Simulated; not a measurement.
Task: Valence configurations of Np I (all share [Rn]). All-electron calculation, scalar-relativistic Kohn-Sham, PBE, spin-unpolarised, spherical densities, point nucleus. Program: a radial shooting solver on a logarithmic mesh with Libxc functionals. Order these by energy: 5f4 6d1 7s2; 5f2 6d3 7s2; 5f5 7s2; 5f5 6d1 7s1; 5f4 6d2 7s1; 5f4 6d3; 5f1.5 6d3 7s1.5 7p1; 5f3 6d2 7s2; 5f2 6d3 7s1.5 7p0.5.

Result: From the lowest, in eV above it: 5f5 7s2 0.000; 5f4 6d1 7s2 0.978; 5f5 6d1 7s1 2.405; 5f4 6d2 7s1 3.085; 5f3 6d2 7s2 4.222; 5f4 6d3 5.301; 5f2 6d3 7s2 9.995; 5f2 6d3 7s1.5 7p0.5 11.887; 5f1.5 6d3 7s1.5 7p1 17.622. NIST lists [Rn] 5f4 6d1 7s2 as the ground configuration; this level of theory puts 5f5 7s2 lower, by 0.978 eV. The energies are those of spherical spin-averaged densities, not of single terms. No valid solution was reached for [Rn] 5f6 6d1.

Run times: 10 timed runs behind this (1 unconverged or failed) lasted 0.21 to 2.3 s of wall time each (median 0.23 s), on one thread (processor not recorded).
